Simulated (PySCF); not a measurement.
Cartesian coordinates in Å; atom numbers follow the order of the lines, from 1:
```xyz
23

C     2.861    0.668    0.523
C     1.825    0.314   -0.531
C     0.484   -0.089    0.067
C    -0.630   -0.370   -0.946
Si   -0.175   -1.735   -2.190
C    -1.959   -0.734   -0.262
Si   -2.665    0.568    0.919
H     3.821    0.956    0.068
H     3.053   -0.183    1.195
H     2.523    1.510    1.149
H     1.676    1.171   -1.211
H     2.214   -0.503   -1.164
H     0.622   -0.979    0.709
H     0.154    0.715    0.753
H    -0.788    0.546   -1.546
H    -1.389   -2.097   -2.987
H     0.289   -2.953   -1.451
H     0.898   -1.324   -3.148
H    -2.742   -0.922   -1.017
H    -1.860   -1.681    0.302
H    -4.095    0.247    1.217
H    -1.930    0.631    2.220
H    -2.600    1.922    0.280
```

Geometry: PBE0-D3(BJ)/def2-SVP; GIAO shifts from PySCF, gas phase, non-relativistic, averaged over equivalent atoms.

At PBE0/pcSseg-1 (213 basis functions, 2.1 min wall time on 1 thread of an Intel Xeon, shared host):
```tsv
atoms	δ (ppm)
C3	39.3
C2	27.1
C4	21.1
C1	16.6
C6	13.3
Si5	-54.1
Si7	-64.6
H21/H22/H23	3.94
H16/H17/H18	3.83
H14	1.53
H12	1.32
H11	1.06
H8/H9/H10	1.02
H19	0.93
H13	0.85
H15	0.76
H20	0.65
```

Chemical shifts δ = σref − σ; TMS for 13C (σ = 184.41 ppm) and 29Si (σ = 351.99 ppm) and 1H (σ = 31.27 ppm), all at this level.

What do these become at HF/pcSseg-1?

Results:


| atoms | δ at HF/pcSseg-1 | change |
| --- | --- | --- |
| C3 | 33.7 | -5.6 |
| C2 | 23.6 | -3.5 |
| C4 | 14.2 | -6.9 |
| C1 | 16.4 | -0.2 |
| C6 | 9.6 | -3.7 |
| Si5 | -46.3 | +7.8 |
| Si7 | -55.7 | +8.9 |
| H21/H22/H23 | 3.72 | -0.22 |
| H16/H17/H18 | 3.59 | -0.24 |
| H14 | 1.21 | -0.32 |
| H12 | 1.11 | -0.21 |
| H11 | 0.90 | -0.16 |
| H8/H9/H10 | 1.05 | +0.03 |
| H19 | 0.58 | -0.35 |
| H13 | 0.66 | -0.19 |
| H15 | 0.24 | -0.52 |
| H20 | 0.31 | -0.34 |

References, each an isolated molecule treated in the same way: 13C (σref 190.85) and 29Si (σref 393.43) and 1H (σref 31.69) vs TMS.

The largest change is at Si7 (silicon bonded to C, 3 H). Cost: 213 basis functions, 57 s wall time on 1 thread of an Intel Xeon, shared host. The order of the carbon signals changes between the two levels.
